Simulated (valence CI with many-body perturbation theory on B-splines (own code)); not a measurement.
The numbers below are computed, except where a source is named.
**Rf³¹⁺ in three bases**

Method: valence CI with perturbative core correlation (CI+MBPT): five valence electrons over a frozen Dirac-Fock core [Xe] 4f14, a basis of 7 s, 7 p, 8 d, 6 f, 4 g, 1 h functions for each j, with the one-electron correlation potential Σ1 (screened to all orders), the two-electron term Σ2, the three-electron term Σ3, Breit, model QED; selected single and double excitations, second order for the rest, scaled by the run's own slope (own B-spline code, finite nucleus).

No measured spectrum was set against this ion. As an estimate, large intervals hold to a few tenths of a per cent, small ones and those within an open d or f shell to about a per cent. Among the levels kept, up to 290 cm⁻¹ of a level comes from second order outside the variational space, and about a tenth of that is noise between levels of different J, which matters for small intervals. Only levels of the ground parity were solved; by the run's estimate the other parity begins above the list, which can be wrong where configurations are misplaced.

The reference run has the lowest level (5d3/2^4 5d5/2) J=5/2 and an ionisation energy of 973.280 eV. Its largest variational space holds 19997 state functions.

Levels are named by their leading jj configuration (3d3/2^4 stands for four electrons in 3d with j = 3/2), which in mixed levels can hold well under half, so a name can repeat and another be missing. Letters in brackets count levels of one name in rising energy.

Changed runs:
A. basis 6 s, 6 p, 5 d, 5 f, 1 g
B. basis 5 s, 5 p, 4 d, 4 f

Excitation energies of the reference run in cm⁻¹, and shifts in cm⁻¹:

```csv
Level,Reference,A,B
(5d3/2^3 5d5/2^2) J=5/2 [a],164580,-297,-748
(5d3/2^3 5d5/2^2) J=7/2 [a],190933,-167,+254
(5d3/2^3 5d5/2^2) J=3/2 [a],194292,-92,+226
(5d3/2^3 5d5/2^2) J=11/2,197597,-42,+323
(5d3/2^3 5d5/2^2) J=9/2,207195,-119,+732
(5d3/2^3 5d5/2^2) J=5/2 [b],214570,-80,+1088
(5d3/2^3 5d5/2^2) J=1/2,222429,+31,+1248
(5d3/2^3 5d5/2^2) J=7/2 [b],224086,-30,+1282
(5d3/2^3 5d5/2^2) J=3/2 [b],262723,+154,+1862
(5d3/2^2 5d5/2^3) J=5/2 [a],353293,-361,-693
(5d3/2^2 5d5/2^3) J=7/2 [a],373416,-324,+69
(5d3/2^2 5d5/2^3) J=11/2,377824,-192,+106
Ionisation energy (eV),973.280,-0.073,-0.230
```

Run times: 3 timed runs behind this needed 69 s to 3.2 min of wall time each, on one thread of Arm Neoverse V1. The hosts were shared with other jobs.
